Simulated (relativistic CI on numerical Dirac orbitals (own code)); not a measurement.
# Radial parameters of U I

Computed by Dirac-Coulomb-Breit CI, separate exchange-only KLI orbitals for each configuration, model QED (radiative potential, 1s self-energy scaled to tabulated hydrogen-like ionisation energies), valence Slater integrals scaled by 0.85, P86 correlation energy added to each configuration (own radial code, finite nucleus).

Slater integrals F^k, G^k are unscaled and averaged over j, outside the closed core [Rn]; ζ comes from projecting the Hamiltonian with its Breit term on Σ l·s of the shell.

- 5f3 6d 7s2: F^2(5f,5f) = 63978, F^4(5f,5f) = 41058, F^6(5f,5f) = 29884, ζ(5f) = 1663.1, F^2(5f,6d) = 24228, F^4(5f,6d) = 13070, G^1(5f,6d) = 17203, G^3(5f,6d) = 11807, G^5(5f,6d) = 8608.6, ζ(6d) = 866.37 cm⁻¹; <r>(5f) = 1.534, <r^2>(5f) = 3.029, <r>(6d) = 3.418, <r^2>(6d) = 14.24 (bohr units).
- 5f2 6d2 7s2: F^2(5f,5f) = 69091, F^4(5f,5f) = 44674, F^6(5f,5f) = 32625, ζ(5f) = 1838.7, F^2(6d,6d) = 32665, F^4(6d,6d) = 21302, F^2(5f,6d) = 26721, F^4(5f,6d) = 14400, G^1(5f,6d) = 17344, G^3(5f,6d) = 12417, G^5(5f,6d) = 9200.1, ζ(6d) = 1216.3 cm⁻¹; <r>(5f) = 1.43, <r^2>(5f) = 2.534, <r>(6d) = 3.113, <r^2>(6d) = 11.62 (bohr units).
- 5f3 7s2 7p: F^2(5f,5f) = 65721, F^4(5f,5f) = 42287, F^6(5f,5f) = 30811, ζ(5f) = 1647.4, F^2(5f,7p) = 7241.9, G^2(5f,7p) = 1914.3, G^4(5f,7p) = 1662.9, ζ(7p) = 3443.4 cm⁻¹; <r>(5f) = 1.495, <r^2>(5f) = 2.812, <r>(7p) = 5.777, <r^2>(7p) = 38.04 (bohr units).

**Question.** Give the Racah parameters of the d shell in 5f2 6d2 7s2.

**Answer.** B = F²/49 − 5F⁴/441 = 425 cm⁻¹ and C = 35F⁴/441 = 1691 cm⁻¹; values fitted to spectra at such low charge are typically 15 to 30 % smaller.

In this model ζ of a weakly bound d, f or g electron outside closed shells comes out too small, for d by up to a factor of two or three and at times with the wrong sign; that of an outer p electron is too small as well.

Correlation outside the listed configurations is missing or only estimated: errors of thousands of cm⁻¹ between configurations and terms are usual at this charge. Rates and lifetimes follow the computed energies and can be off by large factors. The fine structure of a lone outer electron comes out too small, for d and f at times inverted, and misplaced configurations move strength between like terms.

Averages of the first 10 configurations, taken without configuration mixing, which lowers the lowest level and can move excited configurations by several eV; other configurations of the list can lie among them:

| Configuration | Parity | States | Average energy above the lowest level (eV) |
| --- | --- | --- | --- |
| 5f3 6d 7s2 | odd | 3640 | 3.8 |
| 5f2 6d2 7s2 | even | 4095 | 4.6 |
| 5f3 7s2 7p | even | 2184 | 5.0 |
| 5f 6d3 7s2 | odd | 1680 | 8.0 |
| 5f4 7s2 | even | 1001 | 5.7 |
| 5f2 6d 7s2 7p | odd | 5460 | 6.4 |
| 5f3 7s2 6f | even | 5096 | 8.1 |
| 5f3 7s2 8s | odd | 728 | 6.8 |
| 5f3 7s2 9s | odd | 728 | 8.0 |
| 5f2 7s2 8s2 | even | 91 | 15.6 |

The calculation behind this took 3.6 s (wall time) on one thread (processor not recorded).
